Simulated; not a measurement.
Species: the vanadium ion V2+. Configuration: [Ne] 3s2 3p5.75 3d3.25 (fractional occupations, a model configuration). All-electron calculation, non-relativistic Kohn-Sham, exchange-only PBE, spin-polarised, spherical densities, point nucleus; open shells are filled with parallel spins first. Program: a radial shooting solver on a logarithmic mesh with Libxc functionals.

Local quantities along the radius. ELF = 1/(1 + alpha^2) is the electron localisation function; alpha = (tau - tau_W)/tau_unif compares the Pauli kinetic energy density with that of the uniform gas (summed over spins); s = |grad rho|/(2 (3 pi^2)^(1/3) rho^(4/3)) is the reduced gradient; -r V(r) is the screened charge that the Kohn-Sham potential of spin up presents (atomic units); r v_xc is r times the local exchange-correlation potential of spin up (hartree bohr).

| r (bohr) | ELF | alpha | s | -r V(r) | r v_xc |
|---|---|---|---|---|---|
| 0.003585 | 1.000 | 0.01460 | 0.3901 | 22.76 | -0.1039 |
| 0.004593 | 1.000 | 0.01554 | 0.3961 | 22.68 | -0.1216 |
| 0.005886 | 1.000 | 0.01684 | 0.4038 | 22.58 | -0.1436 |
| 0.007483 | 1.000 | 0.01860 | 0.4136 | 22.45 | -0.1694 |
| 0.009589 | 1.000 | 0.02122 | 0.4268 | 22.29 | -0.2015 |
| 0.01229 | 0.999 | 0.02512 | 0.4441 | 22.08 | -0.2394 |
| 0.01575 | 0.999 | 0.03122 | 0.4670 | 21.81 | -0.2831 |
| 0.02018 | 0.998 | 0.04126 | 0.4977 | 21.47 | -0.3317 |
| 0.02586 | 0.997 | 0.05900 | 0.5386 | 21.05 | -0.3829 |
| 0.03314 | 0.991 | 0.09302 | 0.5932 | 20.54 | -0.4331 |
| 0.04246 | 0.974 | 0.1648 | 0.6635 | 19.92 | -0.4766 |
| 0.05441 | 0.902 | 0.3297 | 0.7438 | 19.18 | -0.5075 |
| 0.06917 | 0.676 | 0.6928 | 0.7974 | 18.34 | -0.5233 |
| 0.08864 | 0.357 | 1.341 | 0.7312 | 17.33 | -0.5297 |
| 0.1136 | 0.272 | 1.635 | 0.4887 | 16.18 | -0.5482 |
| 0.1456 | 0.453 | 1.099 | 0.3055 | 14.95 | -0.6490 |
| 0.1865 | 0.723 | 0.6186 | 0.3289 | 13.61 | -0.7737 |
| 0.239 | 0.835 | 0.4448 | 0.4722 | 12.18 | -0.8466 |
| 0.3063 | 0.789 | 0.5173 | 0.6900 | 10.72 | -0.8368 |
| 0.3925 | 0.408 | 1.206 | 0.8966 | 9.262 | -0.7591 |
| 0.503 | 0.141 | 2.464 | 0.5977 | 7.809 | -0.6830 |
| 0.6395 | 0.402 | 1.220 | 0.2228 | 6.604 | -0.8532 |
| 0.8195 | 0.767 | 0.5504 | 0.3465 | 5.393 | -1.008 |
| 1.05 | 0.802 | 0.4963 | 0.5909 | 4.310 | -1.024 |
| 1.346 | 0.673 | 0.6968 | 0.9120 | 3.507 | -0.9270 |
| 1.724 | 0.379 | 1.279 | 1.373 | 2.987 | -0.7674 |
| 2.21 | 0.131 | 2.572 | 2.056 | 2.680 | -0.6103 |
| 2.832 | 0.038 | 5.058 | 3.195 | 2.514 | -0.4962 |
| 3.629 | 0.008 | 11.09 | 5.750 | 2.429 | -0.4256 |
| 4.65 | 0.001 | 34.00 | 13.00 | 2.294 | -0.2936 |

On this mesh the ELF has minima near r = 0.11, 0.50 bohr, which separate the shells, and maxima near 0.27 (0.84), 0.93 (0.81).

Self-consistent cycle (total energy in hartree, residual of the potential): 1: -940.139952, 4e+00; 2: -941.231148, 2e+00; 3: -941.623857, 3e-01; 4: -941.622333, 3e-01; 5: -941.635599, 1e-02; 6: -941.635625, 3e-04; 7: -941.635625, 6e-04; 8: -941.635625, 3e-04; 9: -941.635625, 4e-05; 10: -941.635625, 2e-05; 11: -941.635625, 1e-06; 12: -941.635625, 8e-08; 13: -941.635625, 7e-09; 14: -941.635625, 9e-11.

The calculation behind this needed 0.16 s of wall time on one thread (processor not recorded).
